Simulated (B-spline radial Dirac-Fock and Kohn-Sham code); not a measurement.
# Photoelectron lines of Fm⁴⁺ at 8610 eV

System: Fm⁴⁺, configuration [Rn] 5f10.

Model: Dirac-Hartree-Slater photoionisation with all multipoles and Dirac-Fock thresholds. Program: a radial B-spline solver. The asymmetry parameter β is from the dipole term alone. Kinetic energies are from the vacuum level. Open shells are spread statistically over j, without multiplet splitting.

```csv
subshell,electrons,binding (eV),kinetic (eV),σ (kb),β
M1 (3s),2,7272.4,1337.6,6.77,1.60
M2 (3p1/2),2,6842.7,1767.3,10.3,1.34
M3 (3p3/2),4,5472.8,3137.2,24.7,1.46
M4 (3d3/2),4,4812.1,3797.9,26.3,1.22
M5 (3d5/2),6,4551.8,4058.2,33.6,1.24
N1 (4s),2,2016.1,6593.9,2.42,1.70
N2 (4p1/2),2,1816.7,6793.3,3.25,1.68
N3 (4p3/2),4,1441.7,7168.3,6.71,1.71
N4 (4d3/2),4,1128.8,7481.2,5.51,1.43
N5 (4d5/2),6,1062.2,7547.8,7.03,1.32
N6 (4f5/2),6,648.6,7961.4,1.55,0.95
N7 (4f7/2),8,630.7,7979.3,1.86,0.91
O1 (5s),2,514.0,8096.0,0.707,1.71
O2 (5p1/2),2,430.1,8179.9,0.883,1.71
O3 (5p3/2),4,334.4,8275.6,1.72,1.74
O4 (5d3/2),4,209.4,8400.6,1.18,1.46
O5 (5d5/2),6,194.9,8415.1,1.49,1.32
O6 (5f5/2),4.29,58.48,8551.5,0.156,0.94
O7 (5f7/2),5.71,56.24,8553.8,0.183,0.89
P1 (6s),2,115.4,8494.6,0.154,1.72
P2 (6p1/2),2,86.91,8523.1,0.167,1.72
P3 (6p3/2),4,69.23,8540.8,0.296,1.75
```

Branching ratios of the spin-orbit partners (statistical value in brackets): 3p 2.40 (2.00), 3d 1.28 (1.50), 4p 2.06 (2.00), 4d 1.28 (1.50), 4f 1.20 (1.33), 5p 1.95 (2.00), 5d 1.26 (1.50), 5f 1.17 (1.33), 6p 1.77 (2.00).

Run: 14 s of CPU time on 1 thread of Neoverse-N1 (shared host), peak memory 0.48 GiB.

Values without a named source are computed, but for edge energies of neutral atoms, which are taken from tables.
